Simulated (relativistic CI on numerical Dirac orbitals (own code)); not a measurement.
Level scheme of Pa LXXIII

Computed by Dirac-Coulomb-Breit CI, separate exchange-only KLI orbitals for each configuration, model QED, unscaled Slater integrals (own radial code, finite nucleus).

Configurations in the expansion (outside the closed core [Ne]): 3s2 3p6 3d, 3s2 3p5 3d2, 3s 3p6 3d2, 3s2 3p6 4s, 3s2 3p6 4p, 3s2 3p6 4d, 3s2 3p5 3d 4s, 3s2 3p6 4f, 3s2 3p5 3d 4p, 3s2 3p5 3d 4d, 3s2 3p5 3d 4f, 3s 3p6 3d 4s, 3p6 3d2 4p, 3s 3p6 3d 4p, 3s2 3p6 5s, 3s2 3p6 5p, 3s 3p6 3d 4d, 3s2 3p6 5d, 3s2 3p6 5f, 3s 3p6 3d 4f, 3s2 3p6 5g, 3p6 3d3, 3p5 3d4, 3p5 3d3 4s, 3p6 3d2 4s, 3p5 3d2 4s2, 3p6 3d2 4d, 3p5 3d3 4d, 3p5 3d2 4s 4d. Double excitations out of closed p, d and f shells are left out; levels of such configurations are missing from the list, as are those of other unlisted configurations, and high levels can miss mixing partners. These lack a partner that the ground configuration has and come out too high: 3s2 3p5 3d 4p, 3s2 3p5 3d 4f.

The lowest level is 3s2 3p6 3d 2D_3/2, with 100 % of that term; Hund's rules for 3s2 3p6 3d give 2D with J = 3/2, in agreement.

| No. | Configuration | Term | J | E (eV) | % | Lifetime (s) | jj configuration (%) |
| --- | --- | --- | --- | --- | --- | --- | --- |
| 1 | 3s2 3p6 3d | 2D | 3/2 | 0.000 | 100 |  | 3d3/2 (100) |
| 2 | 3s2 3p6 3d | 2D | 5/2 | 202.548 | 100 | 2.17e-08 | 3d5/2 (100) |
| 3 | 3s2 3p5 3d2 | 4D° | 3/2 | 333.932 | 35 | 1.82e-10 | 3p3/2^3 3d3/2^2 (100) |
| 4 | 3s2 3p5 3d2 | 4D° | 1/2 | 339.459 | 77 | 3.02e-11 | 3p3/2^3 3d3/2^2 (98) |
| 5 | 3s2 3p5 3d2 | 4F° | 5/2 | 343.188 | 32 | 5.71e-11 | 3p3/2^3 3d3/2^2 (99) |
| 6 | 3s2 3p5 3d2 | 2G° | 7/2 | 344.870 | 36 | 1.10e-06 | 3p3/2^3 3d3/2^2 (100) |
| 7 | 3s2 3p5 3d2 | 2P° | 3/2 | 377.782 | 36 | 1.37e-10 | 3p3/2^3 3d3/2^2 (99) |
| 8 | 3s2 3p5 3d2 | 4D° | 5/2 | 528.115 | 49 | 2.33e-09 | 3p3/2^3 3d3/2 3d5/2 (100) |
| 9 | 3s2 3p5 3d2 | 4G° | 9/2 | 532.760 | 69 | 1.62e-08 | 3p3/2^3 3d3/2 3d5/2 (100) |
| 10 | 3s2 3p5 3d2 | 4F° | 7/2 | 538.076 | 49 | 4.98e-11 | 3p3/2^3 3d3/2 3d5/2 (99) |
| 11 | 3s2 3p5 3d2 | 4D° | 3/2 | 544.056 | 49 | 1.75e-11 | 3p3/2^3 3d3/2 3d5/2 (99) |
| 12 | 3s2 3p5 3d2 | 4P° | 5/2 | 545.925 | 40 | 4.93e-11 | 3p3/2^3 3d3/2 3d5/2 (99) |
| 13 | 3s2 3p5 3d2 | 2H° | 11/2 | 546.682 | 75 | 4.73e-05 | 3p3/2^3 3d3/2 3d5/2 (100) |
| 14 | 3s2 3p5 3d2 | 2G° | 7/2 | 549.206 | 42 | 2.77e-10 | 3p3/2^3 3d3/2 3d5/2 (100) |
| 15 | 3s2 3p5 3d2 | 2S° | 1/2 | 558.925 | 36 | 6.16e-10 | 3p3/2^3 3d3/2 3d5/2 (100) |
| 16 | 3s2 3p5 3d2 | 2F° | 7/2 | 564.291 | 36 | 1.27e-10 | 3p3/2^3 3d3/2 3d5/2 (99) |
| 17 | 3s2 3p5 3d2 | 4D° | 5/2 | 566.669 | 50 | 1.10e-10 | 3p3/2^3 3d3/2 3d5/2 (100) |
| 18 | 3s2 3p5 3d2 | 2G° | 9/2 | 570.330 | 64 | 5.82e-07 | 3p3/2^3 3d3/2 3d5/2 (100) |
| 19 | 3s2 3p5 3d2 | 4S° | 3/2 | 571.901 | 38 | 1.24e-10 | 3p3/2^3 3d3/2 3d5/2 (99) |
| 20 | 3s2 3p5 3d2 | 2D° | 3/2 | 596.267 | 47 | 3.99e-13 | 3p3/2^3 3d3/2 3d5/2 (99) |
| 21 | 3s2 3p5 3d2 | 2F° | 5/2 | 603.937 | 81 | 3.36e-13 | 3p3/2^3 3d3/2 3d5/2 (99) |
| 22 | 3s2 3p5 3d2 | 2P° | 1/2 | 611.686 | 74 | 3.16e-13 | 3p3/2^3 3d3/2 3d5/2 (97) |
| 23 | 3s2 3p5 3d2 | 4G° | 11/2 | 734.145 | 75 | 1.19e-08 | 3p3/2^3 3d5/2^2 (100) |
| 24 | 3s2 3p5 3d2 | 2D° | 5/2 | 745.751 | 53 | 1.90e-10 | 3p3/2^3 3d5/2^2 (100) |
| 25 | 3s2 3p5 3d2 | 4F° | 9/2 | 748.465 | 51 | 1.09e-08 | 3p3/2^3 3d5/2^2 (100) |
| 26 | 3s2 3p5 3d2 | 2F° | 7/2 | 753.465 | 51 | 3.36e-12 | 3p3/2^3 3d5/2^2 (100) |
| 27 | 3s2 3p5 3d2 | 2P° | 1/2 | 763.564 | 59 | 1.75e-10 | 3p3/2^3 3d5/2^2 (100) |
| 28 | 3s2 3p5 3d2 | 2F° | 7/2 | 782.415 | 46 | 1.03e-12 | 3p3/2^3 3d5/2^2 (99) |
| 29 | 3s2 3p5 3d2 | 2P° | 3/2 | 794.774 | 51 | 1.06e-11 | 3p3/2^3 3d5/2^2 (100) |
| 30 | 3s2 3p5 3d2 | 2D° | 5/2 | 808.242 | 58 | 2.90e-13 | 3p3/2^3 3d5/2^2 (98) |

Energies count from the lowest computed level; ° marks odd parity; lifetimes are radiative, by E1, M1, E2, M2, E3 decay to levels of this space only. Filled j subshells are mostly left out of the jj labels.

The mean weight of the leading LS term, summed over parents, in these 30 levels is 55 %, and that of the leading jj configuration (from the same eigenvectors) 99 %, so jj coupling describes them better and the LS labels are nominal.

At this charge energies of transitions that change n are usually good to better than 1 %, and those within a shell (Δn = 0) to a few per cent.

LS names give the leading component of a level, which can be under half, so a name can repeat, a term be missing and a line seem to break the LS rules.

Timing: the calculation behind this took 5 s of wall time on one thread of Arm Neoverse N1. The host was shared with other jobs.
